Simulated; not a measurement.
Problem. Excited configurations of Cf III: one electron is placed in a higher orbital outside [Rn] 5f9. The ground configuration is [Rn] 5f10. Calculated with a radial shooting solver on a logarithmic mesh with Libxc functionals: Dirac Kohn-Sham, LDA (Slater exchange, Perdew-Wang correlation), spin-unpolarised, spherical densities, finite nucleus; open shells are shared between the two j in proportion to 2j + 1; Fermi nuclear charge, rms radius 5.84 fm (estimated from 0.836 A^(1/3) + 0.57 fm). Excitation = E - E(ground); binding = E(ion) - E, where the ion is the core of charge +3; n* = 3/sqrt(2 binding) in atomic units, and the quantum defect is n - n*. Eigenvalue and <r> are those of j = l + 1/2.

| outer orbital | excitation (eV) | binding (eV) | n* | quantum defect | eigenvalue (eV) | <r> (bohr) |
|---|---|---|---|---|---|---|
| 6d | 6.318 | 19.150 | 2.529 | 3.471 | -14.512 | 2.599 |
| 7s | 4.721 | 20.747 | 2.429 | 4.571 | -17.448 | 3.164 |
| 7p | 10.570 | 14.898 | 2.867 | 4.133 | -11.833 | 4.197 |
| 7d | 16.259 | 9.209 | 3.647 | 3.353 | -7.610 | 5.991 |
| 7f | 20.269 | 5.199 | 4.853 | 2.147 | -4.312 | 10.04 |

Estimate the row for 6f.

Solution. excitation (eV) 17.613; binding (eV) 7.855; n* 3.948; quantum defect 2.052; eigenvalue (eV) -6.237; <r> (bohr) 5.791. The Delta-SCF ionisation energy is 25.468 eV (NIST Atomic Spectra Database: 22.4 eV, semi-empirical). Self-interaction in the functional shifts the binding energies and quantum defects, so they are the method's values and not measured ones. Spin polarisation and multiplet splitting are left out, so open shells lie too high by an amount that depends on their filling. Sharing an open shell by 2j + 1 raises it above the true ground level by a part of the spin-orbit splitting, which enters the differences from NIST.

Beside tabulated values, note that spin-unpolarised runs miss the spin-polarisation part of the exchange energy of open shells.

Time and hardware: 8 timed runs behind this took 0.25 to 0.29 s of wall time each (median 0.28 s), on one thread (processor not recorded).
